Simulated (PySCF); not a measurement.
## Radial density of Po³⁺ (polonium, charge +3)

UHF, [Xe] 4f14 5d10 6s2 6p1, 2P determinant. Calculation: PySCF 2.14, in aug-cc-pwCVTZ-DK3 with one added diffuse shell each of s, d, f type (12s10p9d6f1g, 138 functions); scalar relativity by spin-free X2C-1e.

| r (bohr) | 4πr²ρ (e/bohr) | 4πr²(ρα − ρβ) |
| --- | --- | --- |
| 0.0147 | 110.1 | 0.0057 |
| 0.0247 | 110.1 | 0.0133 |
| 0.0416 | 156.7 | 0.0108 |
| 0.0699 | 134.1 | -0.0053 |
| 0.118 | 145.9 | 0.0216 |
| 0.198 | 102.0 | -0.0012 |
| 0.333 | 103.2 | 0.0377 |
| 0.560 | 44.08 | 0.0505 |
| 0.942 | 24.34 | 0.0005 |
| 1.58 | 6.929 | 0.3359 |
| 2.66 | 1.157 | 0.4596 |
| 4.48 | 0.03597 | 0.0272 |
| 7.54 | 5.324e-05 | 0.0000 |

Densities and radii are taken from the X2C orbitals without a picture-change correction, which distorts them close to the nucleus.

Spin-orbit coupling, absent here, splits the open shell strongly.

(1) Where is the radial spin density 4πr²(ρα − ρβ) most negative, and why is it negative at all?

Results:

(1) Around r = 0.0699 bohr, down to -0.0053 e/bohr: exchange with the open shell polarises the paired shells in an unrestricted calculation.
